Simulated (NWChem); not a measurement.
```tsv
	SMILES	formula	geometry optimised at
A	[F][Pb][F]	PbF2, singlet	PBE0/def2-SVP
B	C(/C#C)=C/I	C4H3I	PBE0/def2-SVP
C	[OH2]->[Ba](<-[OH2])([F])[F]	BaH4O2F2	PBE0/def2-SVP
D	Cl[Te]Cl	TeCl2	PBE0/def2-SVP
```

Rank by static isotropic polarisability, lowest first, as NWChem gives it at CAM-B3LYP/def2-SVPD; def2 core potentials past Kr.

A (36.7 bohr³), C (50.1 bohr³), D (69.2 bohr³), B (83.8 bohr³)
